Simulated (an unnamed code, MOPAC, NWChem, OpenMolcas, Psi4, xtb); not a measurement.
C3H3BN2 (SMILES CB(C#N)C#N): the highest harmonic wavenumber at each level's own minimum, rung by rung

C3H3BN2, singlet, SMILES `CB(C#N)C#N`. Each level relaxes the structure for itself.

Quantity: the highest harmonic wavenumber at each level's own minimum, in cm⁻¹. The values are calculated.

```tsv
level	kind	program	value (cm⁻¹)
GFN2-xTB	semi-empirical	xtb	3035
MNDO	semi-empirical	MOPAC	3331
MNDOD	semi-empirical	MOPAC	3332
GFN1-xTB	semi-empirical	xtb	3093
HF/3-21G	Hartree–Fock	OpenMolcas	3271
HF/6-31G* (spherical functions)	Hartree–Fock	NWChem	3299
HF/6-31G* (Cartesian functions)	Hartree–Fock	OpenMolcas	3303
B3LYP-D3(BJ)/6-31G* (spherical functions)	global hybrid	NWChem	3154
PBE0-D4/def2-TZVP	global hybrid	unnamed code	3168
TPSSh-D3(BJ)/def2-SVP (density fitting)	hybrid meta-GGA	Psi4	3161
```

Harmonic and unscaled. The values span 3035 to 3332 cm⁻¹.
